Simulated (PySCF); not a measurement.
A series of related compounds: `C1=C(C)C=C(OC)P=C1Cl`, C7H8ClOP; `COc1cc(C)ccp1`, C7H9OP; SMILES CC(=O)c1cc(C)ccp1, C8H9OP; `InChI=1S/C8H11O2P/c1-6-4-7(9-2)11-8(5-6)10-3/h4-5H,1-3H3`; `Cc1ccpc(C=O)c1`, C7H7OP.

PySCF calculation with shieldings: GIAO PBE0/pcSseg-1 and GFN2-xTB structure; rapidly exchanging positions averaged, in vacuum, one computed conformer, non-relativistic Hamiltonian.

Shifts are taken against calculated references (same method and geometry level): H3PO4 for ³¹P; H2O for ¹⁷O.

(1) How does the ³¹P shift change along the series?

(2) How does the ¹⁷O shift change along the series?

Results:

(1) 
```tsv
compound	change	δ (ppm)	HOMO–LUMO gap (eV)
COc1cc(C)cc(Cl)p1	H replaced by Cl	129.3	5.28
COc1cc(C)ccp1	base	131.0	5.32
CC(=O)c1cc(C)ccp1	OCH3 replaced by COCH3	233.6	5.00
COc1cc(C)cc(OC)p1	H replaced by OCH3	64.4	5.43
Cc1ccpc(C=O)c1	OCH3 replaced by CHO	250.1	4.77
```

(2) 
```tsv
compound	change	δ (ppm)	HOMO–LUMO gap (eV)
COc1cc(C)cc(Cl)p1	H replaced by Cl	157.7	5.28
COc1cc(C)ccp1	base	155.9	5.32
CC(=O)c1cc(C)ccp1	OCH3 replaced by COCH3	637.0	5.00
COc1cc(C)cc(OC)p1	H replaced by OCH3	149.8	5.43
Cc1ccpc(C=O)c1	OCH3 replaced by CHO	659.6	4.77
```

Timing: 5 timed runs behind this (PBE0/pcSseg-1 NMR shielding; inputs of 16 to 22 atoms) needed 42 s to 2.4 min of wall time each (median 90 s), on one thread of AMD EPYC 9R14 or Arm Neoverse V1 (where recorded). Some hosts were shared, so the times are rough.
